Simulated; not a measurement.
Reaction (stannylene formation by 1,1-elimination): `C[O][SnH]([CH3])[O]CC(F)(F)F` → `C[O][Sn][CH3]` + `OCC(F)(F)F`

Calculated with an electronic-structure code (gas phase, PBE0-D4/def2-TZVP geometries, no zero-point term in ΔE). CCSD(T)/CBS adds triple-zeta CCSD(T) − MP2 to the extrapolated MP2 energy (def2 sets, frozen cores). Elements past krypton have def2 core potentials. For Sn outer-core shells are correlated without core-valence functions, which leaves a few kJ/mol of doubt a bond. Each species was taken in one conformer, which may not be the lowest.

```json
{"level": "CCSD(T)/def2-SVP", "ΔE (kcal/mol)": "14.1"}
{"level": "SCS-MP2/def2-QZVPP", "ΔE (kcal/mol)": "13.2"}
```

Task: What does CCSD(T)/CBS give? (Estimate.)

Result: The calculation gave: +15.0 kcal/mol. The listed levels differ from it by -0.9, -1.8 kcal/mol.

Largest T1 diagnostic among the species: 0.017.

Leaving LDA and LC-ωPBE aside and taking each functional with its dispersion term where it has one, the values, not all of them listed here, spread over 11.0 kcal/mol, from BLYP-D4 to ωB97X-V. LDA lies +8.3 kcal/mol from PBE without D4. From PBE to PBE0 (25 % exact exchange), in def2-TZVPP and without D4, ΔE moves by +3.6 kcal/mol. The D4 term adds +4.6 kcal/mol with B3LYP and +2.8 kcal/mol with PBE0; it sums over pairs of atoms, weighted by their polarisabilities, and B3LYP, whose exchange is more repulsive, gets the larger term.

B3LYP here is the variant with VWN-RPA as its local correlation; programs differ in this.

CCSD(T)/CBS has its own doubt, a few kJ/mol and more with outer-core shells, so smaller differences from it don't rank the levels.

Wall-clock times of runs on species here (9 to 19 atoms): BLYP-D4/def2-TZVPP single point (3 runs), 0.6 to 3.6 s each on 2 to 6 threads, plus one NVIDIA H100 GPU for one of the runs; PBE0-D4/def2-TZVP vibrational analysis (2 runs), 39 to 45 s each on 2 to 4 threads, plus one NVIDIA H100 GPU for one of the runs. They ran on AMD EPYC 7R13 or AMD EPYC 9R45 (where recorded). Some hosts and some GPUs were shared with other jobs. The program was a development build.
